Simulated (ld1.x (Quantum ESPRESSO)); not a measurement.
**Cutoff test, potassium (K), PAW**

```json
{
 "Element": "potassium (K)",
 "Generator": "ld1.x (Quantum ESPRESSO) 7.5",
 "Type": "PAW",
 "Functional": "BP86",
 "Relativity": "scalar-relativistic",
 "Frozen core": "[Ne]",
 "Valence charge": "9",
 "Reference configuration": "3s2 3p6 3d0 4s0.75 4p0 (charge +0.25)",
 "Partial waves": "3s (bound): rcut 1.75, rcutus 2.25 bohr; 4s (bound): rcut 1.75, rcutus 2.25 bohr; 3p (bound): rcut 2.00, rcutus 2.40 bohr; 4p (bound, empty): rcut 2.00, rcutus 2.40 bohr; 3d (bound, empty): rcut 3.55, rcutus 4.30 bohr; 3d channel at 2.55 Ry: rcut 3.55, rcutus 4.30 bohr",
 "Local potential": "all-electron potential smoothed inside 4.15 bohr (lloc = -1)",
 "Core correction": "Bessel-smoothed model core, default radius (core density twice the valence density)",
 "Augmentation charge": "BESSEL, radius 2.00 bohr"
}
```

The pseudo-atom Hamiltonian at the reference potential is diagonalised in spherical Bessel functions j_l(qr) that vanish at 20 bohr, with q² up to the cutoff. All-electron valence levels (Ry): 3s -2.7044, 4s -0.2502, 3p -1.4893, 4p -0.1232, 3d -0.0503.

Question: How do the lowest levels (Ry) of each channel move with the cutoff, and are there ghosts?

Answer:

```json
{"cutoff (Ry)": "8", "s #1": "-2.6966", "s #2": "-0.2127", "s #3": "-0.0230", "p #1": "-1.4651", "p #2": "-0.1017", "p #3": "0.0189", "d #1": "-0.0497", "d #2": "0.0301", "f #1": "0.0483", "Σ f·Δε (mRy)": "188.6"}
{"cutoff (Ry)": "10", "s #1": "-2.7030", "s #2": "-0.2278", "s #3": "-0.0274", "p #1": "-1.4814", "p #2": "-0.1045", "p #3": "0.0173", "d #1": "-0.0497", "d #2": "0.0300", "f #1": "0.0483", "Σ f·Δε (mRy)": "66.9"}
{"cutoff (Ry)": "12", "s #1": "-2.7040", "s #2": "-0.2399", "s #3": "-0.0308", "p #1": "-1.4874", "p #2": "-0.1086", "p #3": "0.0151", "d #1": "-0.0497", "d #2": "0.0300", "f #1": "0.0483", "Σ f·Δε (mRy)": "19.6"}
{"cutoff (Ry)": "15", "s #1": "-2.7041", "s #2": "-0.2467", "s #3": "-0.0326", "p #1": "-1.4890", "p #2": "-0.1169", "p #3": "0.0108", "d #1": "-0.0497", "d #2": "0.0300", "f #1": "0.0483", "Σ f·Δε (mRy)": "5.3"}
{"cutoff (Ry)": "21", "s #1": "-2.7043", "s #2": "-0.2501", "s #3": "-0.0335", "p #1": "-1.4891", "p #2": "-0.1227", "p #3": "0.0080", "d #1": "-0.0497", "d #2": "0.0299", "f #1": "0.0483", "Σ f·Δε (mRy)": "1.1"}
{"cutoff (Ry)": "25", "s #1": "-2.7044", "s #2": "-0.2501", "s #3": "-0.0335", "p #1": "-1.4893", "p #2": "-0.1230", "p #3": "0.0079", "d #1": "-0.0497", "d #2": "0.0299", "f #1": "0.0483", "Σ f·Δε (mRy)": "0.3"}
{"cutoff (Ry)": "30", "s #1": "-2.7044", "s #2": "-0.2502", "s #3": "-0.0336", "p #1": "-1.4893", "p #2": "-0.1231", "p #3": "0.0078", "d #1": "-0.0497", "d #2": "0.0299", "f #1": "0.0483", "Σ f·Δε (mRy)": "0.3"}
{"cutoff (Ry)": "35", "s #1": "-2.7044", "s #2": "-0.2502", "s #3": "-0.0336", "p #1": "-1.4893", "p #2": "-0.1231", "p #3": "0.0078", "d #1": "-0.0497", "d #2": "0.0299", "f #1": "0.0483", "Σ f·Δε (mRy)": "0.1"}
{"cutoff (Ry)": "400", "s #1": "-2.7044", "s #2": "-0.2502", "s #3": "-0.0336", "p #1": "-1.4893", "p #2": "-0.1231", "p #3": "0.0078", "d #1": "-0.0497", "d #2": "0.0299", "f #1": "0.0483", "Σ f·Δε (mRy)": "0.0"}
```

Result: no extra level below or beside the all-electron valence levels (s, p, d, f tested); 10 mRy is reached at 15 Ry and 1 mRy at 25 Ry.

Test run stopped at test 3 of 7 (negative rho), 1 before it not solved.

The run behind this took 1.6 s of wall time on one thread (processor not recorded).
